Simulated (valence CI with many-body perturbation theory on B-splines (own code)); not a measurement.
## Forbidden lines of Es75+

Method: configuration interaction combined with many-body perturbation theory (CI+MBPT): six valence electrons over a frozen Dirac-Fock core [Ar], a basis of 7 s, 7 p, 8 d, 6 f, 4 g, 1 h functions for each j, with the one-electron correlation potential Σ1, the two-electron term Σ2, the three-electron term Σ3, Breit, model QED; selected CI, second order for the rest, scaled by the run's own slope (own B-spline code, finite nucleus).

The last digits are not significant, and no measured levels were compared; by estimate large intervals hold to a few tenths of a per cent, small ones and those within an open d or f shell to about a per cent. Among the levels kept, up to 590 cm⁻¹ of a level comes from second order outside the variational space, and about a tenth of that is noise between levels of different J, which matters for small intervals. The list stops below the first excitations out of the core. Only levels of the ground parity were solved; by the run's estimate the other parity begins above the list, which can be wrong where configurations are misplaced.

Lines 1 to 24 of 24 in falling wavelength, among levels below 385.32 eV, chosen from the decays that carry over 1 % of a level's rate. Wavelengths and rates use the calculated energies. Electric multipoles are in the length gauge with retardation, E1 and E2 with the static RPA response of the core. M1 uses the relativistic operator with retardation. Weak lines are less certain than strong ones. Lines between different terms over intervals too small for the method are left out, as are lines whose strength nearly cancels. The highest levels of a list are the least certain. Branching is blank where the lifetime is uncertain.

Levels are named by their leading jj configuration (3d3/2^4 stands for four electrons in 3d with j = 3/2), which in mixed levels can hold well under half, so a name can repeat and another be missing. Letters in brackets count levels of one name in rising energy.

| λ vac (nm) | Upper | Lower | Type | A (s⁻¹) | Branch % |
| --- | --- | --- | --- | --- | --- |
| 95.87 | (3d3/2^4 3d5/2^2) J=2 | (3d3/2^4 3d5/2^2) J=4 | E2 | 7.83e-02 | 100.0 |
| 44.20 | (3d3/2^3 3d5/2^3) J=0 | (3d3/2^3 3d5/2^3) J=1 [a] | M1 | 1.35e+05 |  |
| 40.34 | (3d3/2^4 3d5/2^2) J=0 | (3d3/2^4 3d5/2^2) J=2 | E2 | 2.31e+01 | 100.0 |
| 35.09 | (3d3/2^3 3d5/2^3) J=4 [b] | (3d3/2^3 3d5/2^3) J=5 | M1 | 2.40e+04 | 1.3 |
| 27.32 | (3d3/2^3 3d5/2^3) J=4 [b] | (3d3/2^3 3d5/2^3) J=4 [a] | M1 | 5.91e+04 | 3.3 |
| 5.319 | (3d3/2^3 3d5/2^3) J=1 [a] | (3d3/2^4 3d5/2^2) J=0 | M1 | 4.00e+07 | 14.0 |
| 4.845 | (3d3/2^3 3d5/2^3) J=3 [a] | (3d3/2^4 3d5/2^2) J=2 | M1 | 6.53e+07 | 26.4 |
| 4.700 | (3d3/2^3 3d5/2^3) J=1 [a] | (3d3/2^4 3d5/2^2) J=2 | M1 | 2.47e+08 | 86.0 |
| 4.622 | (3d3/2^3 3d5/2^3) J=4 [a] | (3d3/2^4 3d5/2^2) J=4 | M1 | 2.10e+08 | 100.0 |
| 4.612 | (3d3/2^3 3d5/2^3) J=3 [a] | (3d3/2^4 3d5/2^2) J=4 | M1 | 1.82e+08 | 73.6 |
| 4.540 | (3d3/2^3 3d5/2^3) J=1 [b] | (3d3/2^4 3d5/2^2) J=0 | M1 | 9.78e+07 | 94.3 |
| 4.475 | (3d3/2^3 3d5/2^3) J=6 | (3d3/2^4 3d5/2^2) J=4 | E2 | 1.16e+04 | 100.0 |
| 4.461 | (3d3/2^3 3d5/2^3) J=2 [a] | (3d3/2^4 3d5/2^2) J=2 | M1 | 1.29e+08 | 99.9 |
| 4.455 | (3d3/2^3 3d5/2^3) J=5 | (3d3/2^4 3d5/2^2) J=4 | M1 | 4.44e+07 | 99.8 |
| 4.432 | (3d3/2^3 3d5/2^3) J=3 [b] | (3d3/2^4 3d5/2^2) J=2 | M1 | 2.08e+07 | 30.4 |
| 4.248 | (3d3/2^3 3d5/2^3) J=0 | (3d3/2^4 3d5/2^2) J=2 | E2 | 3.60e+05 |  |
| 4.236 | (3d3/2^3 3d5/2^3) J=3 [b] | (3d3/2^4 3d5/2^2) J=4 | M1 | 4.74e+07 | 69.3 |
| 4.082 | (3d3/2^3 3d5/2^3) J=3 [c] | (3d3/2^4 3d5/2^2) J=2 | M1 | 2.79e+07 | 58.2 |
| 4.081 | (3d3/2^3 3d5/2^3) J=1 [b] | (3d3/2^4 3d5/2^2) J=2 | M1 | 5.66e+06 | 5.5 |
| 4.070 | (3d3/2^3 3d5/2^3) J=2 [b] | (3d3/2^4 3d5/2^2) J=2 | M1 | 1.43e+07 | 97.4 |
| 3.954 | (3d3/2^3 3d5/2^3) J=4 [b] | (3d3/2^4 3d5/2^2) J=4 | M1 | 1.61e+06 | 89.7 |
| 3.954 | (3d3/2^3 3d5/2^3) J=4 [b] | (3d3/2^4 3d5/2^2) J=4 | E2 | 7.77e+04 | 4.3 |
| 3.915 | (3d3/2^3 3d5/2^3) J=3 [c] | (3d3/2^4 3d5/2^2) J=4 | M1 | 1.99e+07 | 41.6 |
| 3.904 | (3d3/2^3 3d5/2^3) J=2 [b] | (3d3/2^4 3d5/2^2) J=4 | E2 | 1.70e+05 | 1.2 |

Cost: the run behind this took 3.1 min of wall time on one thread of Intel Xeon at 2.3 GHz. The host was shared, so the time is rough.
